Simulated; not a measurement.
The numbers below are computed, except where a source is named.
The berkelium ion Bk3+, configuration [Hg] 5f8 6p5.75 7s0.25 (fractional occupations, a model configuration). Level of theory: non-relativistic Kohn-Sham, PBEsol, spin-unpolarised, spherical densities, point nucleus; relativity is left out, which matters for an element this heavy (a radial shooting solver on a logarithmic mesh with Libxc functionals).

Radial electron density D(r) = 4 pi r^2 rho(r):

| r (bohr) | D(r) (e/bohr) |
|---|---|
| 0.0006093 | 2.734 |
| 0.000715 | 3.689 |
| 0.0008391 | 4.959 |
| 0.0009847 | 6.639 |
| 0.001156 | 8.845 |
| 0.001356 | 11.72 |
| 0.001591 | 15.42 |
| 0.001867 | 20.12 |
| 0.002191 | 26.03 |
| 0.002572 | 33.30 |
| 0.003018 | 42.07 |
| 0.003542 | 52.37 |
| 0.004156 | 64.06 |
| 0.004877 | 76.82 |
| 0.005723 | 90.00 |
| 0.006716 | 102.7 |
| 0.007882 | 113.6 |
| 0.009249 | 121.7 |
| 0.01085 | 125.8 |
| 0.01274 | 125.8 |
| 0.01495 | 122.6 |
| 0.01754 | 118.7 |
| 0.02058 | 117.7 |
| 0.02416 | 122.8 |
| 0.02835 | 135.6 |
| 0.03327 | 153.9 |
| 0.03904 | 171.8 |
| 0.04581 | 181.7 |
| 0.05376 | 179.4 |
| 0.06309 | 168.0 |
| 0.07404 | 158.1 |
| 0.08619 | 159.3 |
| 0.1011 | 170.8 |
| 0.1187 | 179.3 |
| 0.1393 | 169.7 |
| 0.1635 | 144.2 |
| 0.1918 | 123.5 |
| 0.2251 | 123.8 |
| 0.2642 | 134.8 |
| 0.31 | 130.1 |
| 0.3638 | 100.8 |
| 0.4269 | 65.77 |
| 0.501 | 47.27 |
| 0.5879 | 45.77 |
| 0.6899 | 45.94 |
| 0.8096 | 38.59 |
| 0.9501 | 27.38 |
| 1.115 | 18.65 |
| 1.308 | 13.71 |
| 1.535 | 10.37 |
| 1.802 | 7.087 |
| 2.114 | 4.018 |
| 2.481 | 1.840 |
| 2.912 | 0.7055 |
| 3.417 | 0.2582 |
| 4.01 | 0.1046 |
| 4.706 | 0.04344 |
| 5.522 | 0.01483 |
| 6.48 | 0.003554 |
| 7.605 | 0.0005458 |

D(r) has 5 maxima, at r = 0.0118, 0.0481, 0.120, 0.279, 0.647 bohr, and minima at 0.0198, 0.0789, 0.206, 0.551 bohr, inside which lie 1.90, 11.44, 31.06, 62.42 electrons.

The calculation behind this took 0.15 s of wall time on one thread (processor not recorded).
